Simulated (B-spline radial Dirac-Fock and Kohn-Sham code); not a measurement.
**Neutral roentgenium: differential elastic cross section for electrons at 3 keV**

Level of theory: relativistic (Dirac) partial waves in the static field of the Dirac-Fock atom with Furness-McCarthy exchange, without polarisation or absorption potentials; a radial finite-basis atomic code.

The run's input, task.json:

```json
{"items": [{
  "Z": 111,
  "q": 0,
  "cfg": [[1, 0, 2], [2, 0, 2], [2, 1, 6], [3, 0, 2], [3, 1, 6], [3, 2, 10], [4, 0, 2], [4, 1, 6], [4, 2, 10], [4, 3, 14], [5, 0, 2], [5, 1, 6], [5, 2, 10], [5, 3, 14], [6, 0, 2], [6, 1, 6], [6, 2, 10], [7, 0, 1]],
  "A": 282,
  "rrms": 6.0522,
  "do": "elastic",
  "energies": [[3000, 0]],
  "theta": [0, 1, 2, 3, 5, 7, 10, 15, 20, 25, 30, 40, 50, 60, 70, 80, 90, 100, 110, 120, 130, 140, 150, 160, 170, 180]
}]}
```

Run with: `python xray2_run.py task.json out`

| θ (°) | dσ/dΩ (Å²/sr) | Sherman function |
| --- | --- | --- |
| 0 | 56.3 | 0.000 |
| 1 | 53.0 | 0.000 |
| 2 | 44.6 | 0.000 |
| 3 | 34.2 | 0.000 |
| 5 | 16.9 | -0.001 |
| 7 | 7.75 | -0.002 |
| 10 | 2.76 | -0.004 |
| 15 | 0.871 | -0.003 |
| 20 | 0.409 | 0.013 |
| 25 | 0.231 | 0.036 |
| 30 | 0.144 | 0.042 |
| 40 | 0.0640 | -0.055 |
| 50 | 0.0372 | -0.154 |
| 60 | 0.0296 | 0.017 |
| 70 | 0.0229 | 0.252 |
| 80 | 0.0123 | 0.350 |
| 90 | 0.00545 | -0.220 |
| 100 | 0.0100 | -0.466 |
| 110 | 0.0212 | -0.152 |
| 120 | 0.0242 | 0.034 |
| 130 | 0.0124 | 0.236 |
| 140 | 0.000760 | 0.953 |
| 150 | 0.0147 | -0.274 |
| 160 | 0.0621 | -0.114 |
| 170 | 0.118 | -0.046 |
| 180 | 0.144 | 0.000 |

Q: What integrated cross sections go with this distribution?

A: The total elastic cross section is 1.92 Å², the first transport cross section 0.301 Å² and the second, weighted with (3/2) sin²θ, 0.318 Å². The mean deflection is ⟨1 − cos θ⟩ = 0.156, and 6.5 % of the collisions scatter beyond 90°.

On this grid of angles the cross section has minima near 90°, 140°.

Phase shifts modulo π (rad) for κ = −1 to −5: -1.262, -0.541, 0.685, -1.064, 0.624.

Values without a named source are computed, but for edge energies of neutral atoms, which are taken from tables.
